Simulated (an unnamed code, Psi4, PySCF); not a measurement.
CH$_{6}$FNOSi, singlet, geometry from GFN2-xTB, atoms displaced at random by about 0.08 Å a coordinate. Base run: PySCF with PBE/STO-3G, gradient.

Input for PySCF:
```python
from pyscf import gto, scf, dft

mol = gto.Mole()
mol.atom = '''
    Si    0.354924   -0.299368    0.341675
    N     1.780012    0.421070    0.655116
    F     0.386150   -1.122837   -1.166736
    O    -0.722729    0.748609    0.220158
    C    -2.050515    1.048228   -0.067677
    H    -0.051547   -1.509961    1.148711
    H     2.752211   -0.137320    0.414737
    H     1.906143    1.220333    0.592581
    H    -2.419607    1.948558   -0.298521
    H    -2.673767    0.336865    0.839696
    H    -2.301811    0.253064   -1.079168
'''
mol.basis = 'sto-3g'
mol.charge = 0
mol.spin = 0
mol.verbose = 4
mol.build()

mf = dft.RKS(mol)
mf.xc = 'pbe'
mf.kernel()
g = mf.nuc_grad_method()
grad = g.kernel()
```

Programs used: unnamed code, Psi4, PySCF; a row that names a program was run with it.

The coordinate followed is x of atom 2.

Each row names what was changed in the base input (with any setting that the change needs).

```tsv
change	dE/dx (Eh/bohr)	net force (Eh/bohr)
base	-0.058907	0.000293
finite difference step (bohr) = 1e-3; conv_tol = 1e-11	-0.058942	-
grids.level = 1; grid_response = off	-0.058925	0.001364
density fitting = on; auxbasis_response = off	-0.057816	0.001153
conv_tol = 1e-6	-0.058907	0.000293
grid_response = on	-0.058942	0.000000
code = unnamed	-0.058956	0.000000
finite difference step (bohr) = 0.01; conv_tol = 1e-11	-0.058954	-
density fitting = on	-0.058882	0.000293
code = psi4	-0.058831	0.000108
finite difference step (bohr) = 0.05; conv_tol = 1e-11	-0.059230	-
grids.level = 0; grid_response = on	___	0.000000
```

Task: Complete the blanks.

Result: 
- grids.level = 0; grid_response = on, dE/dx (Eh/bohr): -0.064528

The net force is zero for an exact gradient.
